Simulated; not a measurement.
Values are calculated unless marked as measured or tabulated.
Kinetic energies: the exact non-interacting value of the Kohn-Sham orbitals and orbital-free approximations, as 100 (|E| - |E exact|)/|E exact|, negative where the magnitude is too small. Species: Be [He] 2s2; Rh4+ [Kr] 4d5; Cu [Ar] 3d10 4s1; Cs4+ [Kr] 4d10 5s2 5p3; No+ [Rn] 5f14 7s1. Code: a radial shooting solver on a logarithmic mesh with Libxc functionals. Model: non-relativistic Kohn-Sham, exchange-only PBE, spin-polarised, spherical densities, point nucleus. Every spin shell is full or empty, so the densities are truly spherical. Functionals are evaluated on that one density, not self-consistently.

functional            Be     Rh4+       Cu     Cs4+      No+
exact (hartree)  14.5450  4681.71  1638.96  7549.43  32787.8
Thomas-Fermi      -10.26    -5.46    -6.46    -5.17    -4.26
von Weizsacker     -6.47   -56.89   -50.06   -59.68   -67.39
TF + vW           +83.27   +37.65   +43.48   +35.15   +28.35
TF + vW/9          +0.14    -0.67    -0.91    -0.69    -0.63
TF + vW/5          +8.45    +3.16    +3.53    +2.89    +2.27
LC94               +0.10    +0.08    -0.15    +0.05    +0.04
APBEK              +0.11    +0.14    -0.06    +0.09    +0.06
revAPBEK           +0.94    +0.33    +0.19    +0.26    +0.18
Perdew 92          +0.16    -0.66    -0.90    -0.68    -0.63
Thakkar            +0.35    -0.52    -0.58    -0.62    -0.84
Pearson            -4.19    -0.94    -1.35    -0.91    -0.76
LKT               +54.27   +20.05   +23.63   +18.50   +14.53
PG1               +46.83   +15.79   +18.72   +14.51   +11.30
DePristo-Kress     -1.39    -0.06    -0.23    -0.13    -0.19
Ernzerhof          +2.22    -0.37    -0.52    -0.43    -0.45

Run times: 5 timed runs behind this needed 0.07 to 0.34 s of wall time each (median 0.18 s), on one thread of Arm Neoverse V2. The hosts were shared, so the times are rough.
